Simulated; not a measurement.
Mn+, 24 electrons, occupied as [Ar] 3d5 4s0.5 5s0.5 (fractional occupations, a model configuration).

All-electron calculation, Dirac Kohn-Sham, LDA (Slater exchange, Perdew-Wang correlation), spin-unpolarised, spherical densities, finite nucleus; open shells are shared between the two j in proportion to 2j + 1; Fermi nuclear charge, rms radius 3.7057 fm. Program: a radial shooting solver on a logarithmic mesh with Libxc functionals.

Energy parts (eV):
| part | energy |
|---|---|
| total | -31447.568 |
| kinetic | 31835.243 |
| electron-nucleus | -74945.742 |
| Hartree | 13009.873 |
| exchange-correlation | -1346.943 |

Orbitals (lengths in bohr, moments of r in powers of bohr; <r^-3> diverges for s and p1/2; r(max) is where P^2 peaks):
orbital  occ.  eigenvalue (eV)    <r^-3>   r(max)     <r^2>      <r>
1s1/2       2        -6424.050         -  0.03994  0.005005  0.06101
2s1/2       2        -752.5049         -   0.2330   0.09263   0.2799
2p1/2       2        -647.0622         -   0.1867   0.07419   0.2454
2p3/2       4        -636.6568     408.4   0.1891   0.07585   0.2484
3s1/2       2         -96.0629         -   0.7368    0.8421   0.8537
3p1/2       2         -66.0180         -   0.7470    0.9550   0.8993
3p3/2       4         -64.7396     50.49   0.7542    0.9747   0.9086
3d3/2       2         -17.5896     4.218   0.7560     1.785    1.168
3d5/2       3         -17.4672     4.148   0.7586     1.801    1.173
4s1/2     0.5         -13.7412         -    2.315     8.403    2.712
4p1/2       0          -8.7759         -    2.797     13.18    3.377
4p3/2       0          -8.6899     3.418    2.823     13.40    3.406
5s1/2     0.5          -4.5578         -    6.327     50.50    6.727
4d3/2       0          -3.6622    0.1603    5.460     43.47    6.173
4d5/2       0          -3.6576    0.1591    5.470     43.59    6.182
6s1/2       0          -1.8732         -    12.28     170.7    12.33
4f5/2       0          -1.6928  0.002487    8.538     103.4    9.636
4f7/2       0          -1.6928  0.002487    8.538     103.4    9.636

The highest occupied level is 5s1/2 at -4.558 eV. The configuration is held as typed, so some empty levels lie below it. Summed over all electrons, <r^2> = 46.56 bohr^2, which gives a Langevin (diamagnetic) susceptibility term of -36.9 x 10^-6 cm^3/mol. The density falls to 0.001 e/bohr^3 at r = 3.60 bohr. The electron density at the nucleus is 1.309e+04 e/bohr^3.

The run behind this needed 0.12 s of wall time on one thread (processor not recorded).
